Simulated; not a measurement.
The numbers below are computed, except where a source is named.
Q: Species: neutral plutonium. Configuration: [Rn] 5f6 7s2. Code: a radial shooting solver on a logarithmic mesh with Libxc functionals. Model: scalar-relativistic Kohn-Sham, PBE, spin-unpolarised, spherical densities, finite nucleus; Fermi nuclear charge, rms radius 5.8948 fm. Some entries of the table are withheld. Estimate them.

orbital,occ.,eigenvalue (eV),<1/r> (bohr^-1)
1s,2,-122174.5,127.4
2s,2,-23034.33,30.06
2p,6,-19005.43,24.83
3s,2,-5855.536,(1)
3p,6,-4742.310,9.598
3d,10,-3804.669,8.882
4s,2,-1509.569,4.836
4p,6,-1146.009,4.234
4d,10,-789.9306,3.824
4f,14,-416.5555,3.483
5s,2,-336.6811,2.197
5p,6,-223.0443,1.890
5d,10,-106.0052,1.572
6s,2,-48.8895,(2)
6p,6,-22.3965,0.7262
7s,2,-3.8458,0.3018
5f,6,-1.9894,(3)

A: 
(1) 3s <1/r> (bohr^-1): 11.06
(2) 6s <1/r> (bohr^-1): 0.9303
(3) 5f <1/r> (bohr^-1): 0.9618

Run time: the run behind this took 0.24 s of wall time on one thread (processor not recorded).
